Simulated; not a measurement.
The gradient vanishes at this geometry of HfCl3(OH).

```xyz
6

Hf     0.3960     0.0569     0.0000
Cl     2.4642     1.2824     0.0000
Cl     1.5395    -2.0355     0.0000
Cl    -0.7813     2.1609     0.0000
O     -1.3337    -0.8227     0.0000
H     -2.2846    -0.6420     0.0000
```
Charge 0, spin multiplicity 1.

### Question
A frequency calculation with PBE/def2-TZVP with def2 ECPs, restricted follows. What does it show?

### Answer
First-order saddle, 132i cm⁻¹. Modes (cm⁻¹): 132i, 31, 105, 133, 195, 299, 328, 347, 366, 529, 658, 3785. The lowest imaginary mode moves mainly H6, O5. Stepping along it and relaxing lowers the energy by 49.4 kcal/mol: the bonds are kept (that point against this one: Cl–Hf 2.35 against 2.38/2.40/2.41 Å; Hf–O 1.90 against 1.94 Å; sorted bond angles differing by up to 70°), and the point group is then C3v (minimum). Spin–orbit coupling is left out, which matters for heavy atoms.
